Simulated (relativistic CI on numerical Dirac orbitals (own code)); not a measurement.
Method of calculation: Dirac-Coulomb-Breit CI, KLI orbitals optimised for each configuration, model QED, unscaled Slater integrals (own radial code, finite nucleus).

The strongest absorption lines from the ground level of an ion, among the configurations computed and to levels below about 388 eV (vacuum wavelength in Å, gf): 32.080 (0.042), 32.254 (1.6), 32.390 (0.018), 32.423 (0.048), 32.560 (0.78), 32.683 (0.066), 32.809 (0.043), 32.948 (0.019).

Which ion is it?
A. Es LI
B. Lr LV
C. Es LIII
D. Es XLIX

A. Es LI has 49 electrons and the ground level 4s²4p⁶4d¹⁰4f³ ⁴I°9/2; the strongest line goes to 4s²4p⁶4d⁹4f⁴ ⁴I9/2. The pattern of lines fixes the number of electrons, and along that sequence the line energies rise steadily with the charge (about as its square where n changes within one kind of shell, about linearly where n is kept but much faster in heavy ions where fine structure, which grows about as Z⁴, sets the gap, and irregularly where shells cross), which fixes Z. Configurations outside the model, such as inner-shell arrays, can give stronger lines. At this charge energies of transitions that change n are usually good to better than 1 %, and those within a shell (Δn = 0) to a few per cent.

LS names give the leading component of a level, which can be under half, so a name can repeat, a term be missing and a line seem to break the LS rules.

The run behind this took 2.3 s (wall time) on one thread (processor not recorded).
